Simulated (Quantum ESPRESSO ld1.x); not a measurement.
All-electron atom: Cf LXXVII in [Ar] 3d4.

All-electron calculation, scalar-relativistic Kohn-Sham, revPBE, spin-unpolarised, spherical densities, point nucleus. Program: ld1.x of Quantum ESPRESSO 7.5.

Energy parts (hartree):
part                      energy
total                 -26252.412
kinetic                33128.895
electron-nucleus      -61874.485
Hartree                 2786.687
exchange-correlation    -293.509

Orbitals (lengths in bohr, moments of r in powers of bohr; <r^-3> diverges for s and p1/2):
orbital  occ.  eigenvalue (hartree)  <r^-3>       <r^4>  <1/r>
1s          2              -5222.59       -   1.376e-07  139.0
2s          2              -1181.82       -  0.00001781  32.93
2p          6              -999.659   63290  0.00001727  26.35
3s          2              -449.831       -   0.0005380  12.58
3p          6              -398.470   17540   0.0006379  10.76
3d          4              -363.711    1870   0.0004536  9.908
4s          0              -231.758       -    0.006596  6.372
4p          0              -211.691    6817    0.008002  5.670

The highest occupied level is 3d at -9897.1 eV. Summed over all electrons, <r^2> = 0.2510 bohr^2, which gives a Langevin (diamagnetic) susceptibility term of -0.199 x 10^-6 cm^3/mol. For comparison, the ionisation energy in NIST's Atomic Spectra Database is 10140 eV (theoretical). In exact Kohn-Sham theory the highest level is minus the ionisation energy, but local and semilocal functionals leave it too shallow, through self-interaction and a potential that decays too fast; potentials with the right tail come closer. The density falls to 0.001 e/bohr^3 at r = 0.45 bohr.

Run on one thread of a shared host, so times are rough (Intel(R) Xeon(R) Processor @ 2.60GHz): 0.68 s of CPU time, 0.7 s wall, 34 iterations on 2149 mesh points.

Beside tabulated values, note that spin-unpolarised runs miss the spin-polarisation part of the exchange energy of open shells, and scalar-relativistic runs lack spin-orbit coupling.
